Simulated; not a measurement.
Ra36+, configuration [Kr] 4d10 4f6. Method: Dirac Kohn-Sham, LB94 model potential, spin-unpolarised, spherical densities, finite nucleus; open shells fill j = l - 1/2 first; Fermi nuclear charge, rms radius 5.7211 fm; computed with a radial shooting solver on a logarithmic mesh with Libxc functionals.

Normalised radial functions P(r) = r R(r) (large component), r in bohr:

r,3d5/2,4d5/2
0.000816,0.0000,0.0000
0.0009274,0.0000,0.0000
0.001046,0.0001,0.0000
0.001179,0.0001,0.0000
0.001329,0.0001,0.0001
0.001499,0.0002,0.0001
0.00169,0.0002,0.0001
0.001905,0.0003,0.0002
0.002148,0.0004,0.0003
0.002442,0.0006,0.0004
0.002753,0.0009,0.0005
0.003104,0.0012,0.0007
0.0035,0.0017,0.0010
0.003946,0.0025,0.0015
0.004449,0.0034,0.0020
0.005016,0.0048,0.0029
0.005656,0.0067,0.0040
0.006428,0.0096,0.0057
0.007247,0.0133,0.0079
0.008171,0.0184,0.0109
0.009213,0.0253,0.0150
0.01039,0.0349,0.0207
0.01171,0.0477,0.0283
0.01321,0.0651,0.0386
0.01489,0.0882,0.0522
0.01692,0.1214,0.0717
0.01908,0.1625,0.0959
0.02151,0.2160,0.1272
0.02426,0.2848,0.1673
0.02735,0.3721,0.2180
0.03083,0.4813,0.2808
0.03477,0.6155,0.3572
0.0392,0.7773,0.4480
0.04455,0.9816,0.5603
0.05023,1.2019,0.6780
0.05664,1.4460,0.8028
0.06386,1.7059,0.9271
0.072,1.9692,1.0395
0.08118,2.2193,1.1252
0.09153,2.4357,1.1663
0.1032,2.5961,1.1436
0.1173,2.6815,1.0285
0.1322,2.6633,0.8217
0.1491,2.5414,0.5156
0.1681,2.3196,0.1206
0.1895,2.0145,-0.3367
0.2137,1.6557,-0.8134
0.241,1.2802,-1.2563
0.2717,0.9257,-1.6106
0.3088,0.6037,-1.8404
0.3482,0.3715,-1.8907
0.3925,0.2087,-1.7834
0.4426,0.1059,-1.5478
0.499,0.0480,-1.2330
0.5626,0.0191,-0.8966
0.6344,0.0066,-0.5902
0.7153,0.0019,-0.3480
0.8129,0.0004,-0.1731
0.9166,0.0001,-0.0780
1.033,0.0000,-0.0301
1.165,0.0000,-0.0098

3d5/2: eigenvalue -4420.4 eV, 0 radial nodes, <r> = 0.147 bohr, 90 % of the charge inside 0.227 bohr. 4d5/2: eigenvalue -1807.2 eV, 1 radial node at r = 0.174 bohr, <r> = 0.360 bohr, 90 % of the charge inside 0.527 bohr.

Timing: the calculation behind this took 0.14 s (wall time) on one thread (processor not recorded).
